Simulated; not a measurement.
The same redistribution along the group B, Al, Ga, In.

Isolated molecules relaxed with PBE0-D4/def2-TZVP; ΔE leaves out vibrations. CCSD(T)/CBS is the MP2 limit (def2-TZVPP, def2-QZVPP) plus CCSD(T) − MP2 in def2-TZVPP, frozen cores. This one scheme is used for every species. Double bonds are as drawn, so ΔE can hold a change between cis and trans. Functionals use def2-TZVPP. def2 core potentials past Kr. For Ga, In outer-core shells are correlated without core-valence functions, which leaves a few kJ/mol of doubt a bond. Scalar relativity is left out up to krypton. Each species was taken in one conformer, which may not be the lowest.

```
                                                                     reaction  ωB97X-V (kJ/mol)
                      `COB(O)S` + `[SiH3]/N=C\S` → `COB(S)S` + `O/C=N/[SiH3]`                24
`C[O][Al]([OH])[SH]` + `[SiH3]/N=C\S` → `C[O][Al]([SH])[SH]` + `O/C=N/[SiH3]`               -19
`C[O][Ga]([OH])[SH]` + `[SiH3]/N=C\S` → `C[O][Ga]([SH])[SH]` + `O/C=N/[SiH3]`               -68
`C[O][In]([OH])[SH]` + `[SiH3]/N=C\S` → `C[O][In]([SH])[SH]` + `O/C=N/[SiH3]`              -101
```

Q: Give the CCSD(T)/CBS values in the same order. (An estimate is asked.)

A: The calculation gave: 33, -8, -59, -90 kJ/mol.

Largest T1 diagnostic: 0.016, for `C[O][In]([OH])[SH]`.

Wall-clock times of runs on species here (9 to 10 atoms): PBE0-D4/def2-TZVPP single point (10 runs), 2.9 to 7 s each; PBE0-D4/def2-TZVP vibrational analysis (4 runs), 1.9 to 3.9 min each. They ran on 2 to 4 threads of various AMD EPYC and Arm Neoverse processors. The hosts were shared, and the program was a development build.
